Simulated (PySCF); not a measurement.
# Electron correlation in Rn³⁺ (radon, charge +3)

[Xe] 4f14 5d10 6s2 6p3, high-spin 4S determinant. All numbers are calculated (PySCF 2.14, the spin-free X2C one-electron Hamiltonian (Gaussian nucleus), in aug-cc-pwCVTZ-DK3 with one added diffuse shell each of s, d, f type (12s10p9d6f1g, 138 functions)). Frozen: [Xe] 4f14 5d10; 5 electrons correlated.

```tsv
level	correlation energy (mhartree)
CCSD	-67.64
(T)	-1.39
CCSD(T)	-69.03
```

Diagnostics: T1 = 0.0019, D1 = 0.0049, largest double amplitude 0.036.

Problem. Is a single reference adequate?

Solution. Yes, within this model without spin-orbit coupling: T1 lies below 0.03 and no double amplitude reaches 0.07.

Spin-orbit coupling is strong in this species, so the high-spin LS determinant is a model state.

The PySCF run behind this took 59 s (wall time) on 2 threads of Arm Neoverse V1. The host was shared, so the time is rough. Work shared with other runs, such as the integrals, isn't counted.
